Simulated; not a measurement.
Reactions of `C[SiH2]C(=O)O`.

Gas-phase electronic energies from the program, PBE0-D4/def2-TZVP geometries. CBS: MP2 limit from def2 TZ/QZ plus the TZ coupled-cluster correction, frozen cores. This one scheme is used for every species. No spin–orbit coupling; open shells (•) take unrestricted orbitals. For As, Se outer-core shells are correlated without core-valence functions, which leaves a few kJ/mol of doubt a bond. Scalar relativity is left out up to krypton. Each species was taken in one conformer, which may not be the lowest.

```tsv
reaction	CCSD/CBS(def2) (eV)
`C[SiH2]C(=O)O` + NH₃ → `N[SiH2]C(=O)O` + CH₄	-0.55
`C[SiH2]C(=O)O` + H₂Se → `O=C(O)[SiH2][SeH]` + CH₄	-0.64
`C[SiH2]C(=O)O` → `O=CO` + `C[SiH]`	2.30
`C[SiH2]C(=O)O` + `C#C` → `C#C[SiH2]C(=O)O` + CH₄	-0.36
`C[SiH2]C(=O)O` → `C[SiH3]` + `O=C=O`	-0.16
`C[SiH2]C(=O)O` + `[AsH3]` → `C[SiH2][AsH2]` + `O=CO`	-0.41
`C[SiH2]C(=O)O` → `O=COC[SiH3]`	0.98
`C[SiH2]C(=O)O` → `CC(=O)O` + `[SiH2]`	2.41
`C[SiH2]C(=O)O` + CH₃OH → `CO[SiH2]C` + `O=CO`	-1.07
`C[SiH2]C(=O)O` → `O=[C]O`• + `C[SiH2]`•	3.80
```

(1) Give the CCSD(T)/CBS values in the same order. (Estimate.)

Largest T1 diagnostic: 0.022, for `O=[C]O`•.

## Answers

(1) The calculation gave: -0.53, -0.66, 2.35, -0.37, -0.15, -0.41, 0.98, 2.47, -1.05, 3.86 eV.

Wall times of runs on species here (3 to 12 atoms): PBE0-D4/def2-TZVP relaxation (21 runs), 0.85 s to 2.9 min each; PBE0-D4/def2-TZVP vibrational analysis (18 runs), 0.9 s to 2.9 min each. They ran on 2 to 4 threads of various AMD EPYC and Arm Neoverse processors (where recorded). Some hosts were shared, and the program was a development build.
